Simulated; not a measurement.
Starting geometry of a relaxation: GeH2F2, start shape: square pyramidal with the centre at the apex.

```xyz
5

Ge     0.0492     0.0492     0.5785
H      1.4771     0.0492    -0.0873
H      0.0492     1.4771    -0.0873
F     -1.6246     0.0492    -0.2020
F      0.0492    -1.6246    -0.2020
```
Charge 0, spin multiplicity 1.

Calculation: PBE/def2-TZVP, restricted.

After 7 energy evaluations the energy has fallen by 54.8 kcal/mol and the intended bonds are there, in a shape that is four-coordinate with largest angles of 172° and 172°, trans F/H, F/H. The end point (C2v): first-order saddle, 686i cm⁻¹. The lowest imaginary mode moves mainly H2, H3. The symmetry of the start probably held the run here.
Pushed off the saddle, the structure relaxes by a further 52.6 kcal/mol and now the bonds are those of the previous point, in a shape that is tetrahedral (now against before: Ge–H 1.54 against 1.59 Å; sorted bond angles differing by up to 64°). The end point (C2v): minimum.

Final geometry:
```xyz
5

Ge     0.0818     0.0818     0.0080
H      1.1854    -0.0329     1.0752
H      0.0660     1.2843    -0.9532
F     -1.4600     0.0395     0.8314
F      0.1269    -1.3726    -0.9614
```

Bonds are judged by distance (1.2 times the sum of covalent radii, 1.32 for bridging hydrogen, 1.5 where pieces are held stiffly; atoms across a flat four-ring of two O, N, S or halogen bridges, and doubly bridged s-block atoms, are not joined).
